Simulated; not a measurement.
C2H3NSi, SMILES `N#C[C][SiH3]` (charge 0, multiplicity 1).

Cartesian coordinates (Å):
SMILES: N#C[C][SiH3]
```xyz
7

N      2.7254    -0.9295     0.5459
C      1.7841    -0.4195     0.0492
C      0.7768     0.1897    -0.5947
Si    -0.9744     0.3129    -0.0430
H     -1.2509     0.1937     1.4124
H     -1.4769    -0.8900    -0.7727
H     -1.5842     1.5427    -0.5972
```
Charge 0, multiplicity 1.

Give the natural occupations of the active orbitals, the CASSCF energy and the corrected energy for frozen-core SC-NEVPT2@CASSCF(2e,2o)/cc-pVTZ // PBE0-D3(BJ)/def2-TZVP.


```yaml
natural_occupations: 1.91, 0.09
CASSCF energy: -420.8079 Ha
corrected_energy: -421.3605 Ha
```
